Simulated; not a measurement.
`[CH3][Ge]([F])([Cl])[C]#N` + H–F → `N#[C][Ge]([F])([F])[Cl]` + CH₄  (ligand exchange at a Ge–C bond)

Gas-phase electronic energies from the program, PBE0-D4/def2-TZVP geometries. CBS: MP2 limit from def2 TZ/QZ plus the TZ coupled-cluster correction, frozen cores. This one scheme is used for every species. DFT in def2-TZVPP. For Ge outer-core shells are correlated without core-valence functions, which leaves a few kJ/mol of doubt a bond. Scalar relativity is left out up to krypton.

`[CH3][Ge]([F])([Cl])[C]#N`:

Cartesian coordinates in Å:
```
C -0.384 1.228 -0.434
Ge 0.542 -0.299 0.263
F 1.073 0.005 1.874
Cl 2.261 -0.833 -0.861
C -0.557 -1.867 0.402
N -1.261 -2.777 0.448
H 0.294 2.080 -0.451
H -1.239 1.450 0.206
H -0.729 1.014 -1.446
```

H–F:

Cartesian coordinates in Å:
```
F 0.321 0.308 -0.117
H -0.321 -0.308 0.117
```

`N#[C][Ge]([F])([F])[Cl]`:

```xyz
6

N    -0.567   -0.881    2.311
C    -0.294   -0.458    1.276
Ge    0.136    0.210   -0.448
F     1.830    0.300   -0.584
F    -0.457    1.801   -0.572
Cl   -0.648   -0.972   -1.983
```

CH₄:

Cartesian coordinates in Å:
```
C 0.000 0.000 0.000
H 0.975 -0.114 0.472
H -0.386 -0.980 -0.278
H 0.098 0.618 -0.892
H -0.688 0.477 0.698
```

CCSD(T)/CBS gives -9.1 kcal/mol.

(1) Another level gave -10.0 kcal/mol. Which?
A. r2SCANh/def2-TZVPP
B. HF/def2-TZVPP
C. MP2/def2-TZVPP
D. CCSD/def2-TZVPP

Largest T1 diagnostic among the species: 0.013.

Answers

(1) C. MP2/def2-TZVPP -10.0, r2SCANh -12.4, CCSD/def2-TZVPP -11.0, HF/def2-TZVPP -15.2 kcal/mol.

From PBE to PBE0 (25 % exact exchange), in def2-TZVPP and without D4, ΔE moves by +0.8 kcal/mol. The D4 term adds +1.4 kcal/mol with B3LYP and +0.8 kcal/mol with PBE0; it sums over pairs of atoms, weighted by their polarisabilities, and B3LYP, whose exchange is more repulsive, gets the larger term. Leaving LDA and LC-ωPBE aside and taking each functional with its dispersion term where it has one, the values, not all of them listed here, spread over 5.3 kcal/mol, from B97M-V to PBE0-D4. LDA lies +2.1 kcal/mol from PBE without D4.

CCSD(T)/CBS has its own doubt, a few kJ/mol and more with outer-core shells, so smaller differences from it don't rank the levels.

B3LYP here is the variant with VWN-RPA as its local correlation; programs differ in this.

Wall-clock times of runs on species here (2 to 9 atoms): PBE0-D4/def2-TZVPP single point (4 runs), 0.15 to 4.2 s each on 2 to 4 threads; B97M-V/def2-TZVPP single point (4 runs), 0.45 to 10 s each on 2 to 4 threads; LC-wPBE/def2-TZVPP single point, 3.2 s on 4 threads; PBE0-D4/def2-TZVP relaxation (4 runs), 0.76 to 41 s each on 2 to 4 threads; CCSD(T)/def2-TZVPP single point (4 runs), 0.25 s to 5.7 min each on 2 to 4 threads; PBE0-D4/def2-TZVP vibrational analysis (4 runs), 1.2 s to 3.4 min each on 2 to 4 threads. They ran on Arm Neoverse V2 or Intel Xeon 6975P-C (where recorded). Some hosts were shared, and the program was a development build.
